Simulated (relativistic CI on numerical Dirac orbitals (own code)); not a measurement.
**What each ingredient does to the levels of Fl LXV**

Base calculation: Dirac-Coulomb-Breit CI, orbitals from a KLI potential per configuration, model QED (radiative potential, 1s self-energy scaled to tabulated hydrogen-like ionisation energies up to Z = 110 and extrapolated), unscaled Slater integrals.

CI space (outside the closed core [Ar] 3d10): 4s2 4p6 4d10 4f4, 4s2 4p6 4d10 4f3 5s, 4s2 4p5 4d10 4f5, 4s2 4p6 4d10 4f2 5s2, 4s 4p6 4d10 4f5, 4s2 4p6 4d10 4f2 5s 5p, 4s2 4p6 4d10 4f3 5d, 4s2 4p6 4d9 4f3 5s2, 4s2 4p6 4d10 4f2 5p2, 4s2 4p6 4d10 4f3 6s. Levels of other configurations are missing.

Variants: (1) valence Slater integrals scaled by 0.9; (2) only the first configuration. Shifts of the energy above 4s2 4p6 4d10 4f4 3H_4, in cm⁻¹, for the lowest level and the first level of each name with at least 55 % of one term (blank where a level changes its place among those of its configuration and J or its character, or is not in the variant):

| Level | Base | Δ(1) | Δ(2) |
| --- | --- | --- | --- |
| 4s2 4p6 4d10 4f4 3H_4 | 0 | 0 | 0 |
| 4s2 4p6 4d10 4f4 3P_0 | 209014 | -19733 | +2474 |
| 4s2 4p6 4d10 4f4 5I_5 | 346500 | +4326 | -407 |
| 4s2 4p6 4d10 4f4 5F_1 | 399366 | -696 | +580 |
| 4s2 4p6 4d10 4f4 5D_1 | 543081 | -14113 | +2630 |
| 4s2 4p6 4d10 4f4 5I_6 | 725592 | +4770 | -544 |
| 4s2 4p6 4d10 4f4 5F_2 | 793539 | -1222 | +549 |
| 4s2 4p6 4d10 4f4 3M_9 | 810276 | -4857 | -663 |
| 4s2 4p6 4d10 4f4 3P_1 | 810893 | -2724 | +1267 |
| 4s2 4p6 4d10 4f4 3L_8 | 817952 | -4984 | -311 |
| 4s2 4p6 4d10 4f4 1N_10 | 869689 | -10890 | +22 |
| 4s2 4p6 4d10 4f4 5D_0 | 945142 | -15098 | +4039 |

At this charge energies of transitions that change n are usually good to better than 1 %, and those within a shell (Δn = 0) to a few per cent.

Ionisation energy from the two ground configurations alone: base 4290.37 eV.

LS names give the leading component of a level, which can be under half, so a name can repeat, a term be missing and a line seem to break the LS rules.

Time and hardware: 3 timed runs behind this needed 0.1 to 1.8 s of wall time each, on one thread (processor not recorded).
